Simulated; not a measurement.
Reactions of C5H8O2, SMILES `C=CC(=O)OCC`.

Program: an electronic-structure code. Geometries: PBE0-D4/def2-TZVP. ΔE: electronic, gas phase. CBS: MP2 limit from def2 TZ/QZ plus the TZ coupled-cluster correction, frozen cores. This one scheme is used for every species, atoms too. DFT in def2-TZVPP. Open shells (•) are unrestricted, without spin–orbit coupling. Spin–orbit coupling would lower the free atoms: a little for C, O. Each species was taken in one conformer, which may not be the lowest.

```
                                                                reaction  CCSD(T)/CBS(def2) (kcal/mol)
                     `C=CC(=O)OCC` → methyl acrylate + `[CH2]` (triplet)                             ?
                                      `C=CC(=O)OCC` → 5 C• + 8 H• + 2 O•                             ?
                         `C=CC(=O)OCC` + `C#CCO` → `C#CCOC=C` + `CCOC=O`                          11.4
                                         `C=CC(=O)OCC` → `CC(=O)CC(C)=O`                             ?
                    `C=CC(=O)OCC` + `CCCF` → `CC(C)CF` + methyl acrylate                           1.5
`C=CC(=O)OCC` + `BN[SiH2][SiH3]` → `BN(C)[SiH2][SiH3]` + methyl acrylate                           9.6
                         `C=CC(=O)OCC` + CH₃OH → `CCOC(=O)OC` + ethylene                          -3.2
                                          `C=CC(=O)OCC` → `CC1(C)COC1=O`                          -2.8
                                         `C=CC(=O)OCC` → `C/C=C/C(=O)OC`                          -0.8
                                `C=CC(=O)OCC` + H₂ → `CCOC=O` + ethylene                          -4.9
```

(1) Fill in the missing values. (An estimate is asked.)

Largest T1 diagnostic: 0.015, for `C=CC(=O)OC`.

Results:

(1) Computed: `C=CC(=O)OCC` → methyl acrylate + `[CH2]` (triplet): +106.9 kcal/mol; `C=CC(=O)OCC` → 5 C• + 8 H• + 2 O•: +1530.4 kcal/mol; `C=CC(=O)OCC` → `CC(=O)CC(C)=O`: -5.9 kcal/mol.

Wall-clock times of runs on species here (2 to 15 atoms): PBE0-D4/def2-TZVPP single point (17 runs), 0.05 to 13 s each on 2 to 4 threads, plus one NVIDIA H100 GPU for 5 of the runs; PBE0-D4/def2-TZVP vibrational analysis (12 runs), 0.15 s to 4.5 min each on 2 to 4 threads, plus one NVIDIA H100 GPU for one of the runs. They ran on various AMD EPYC, Arm Neoverse and Intel Xeon processors (where recorded). Some hosts and some GPUs were shared, and the program was a development build.
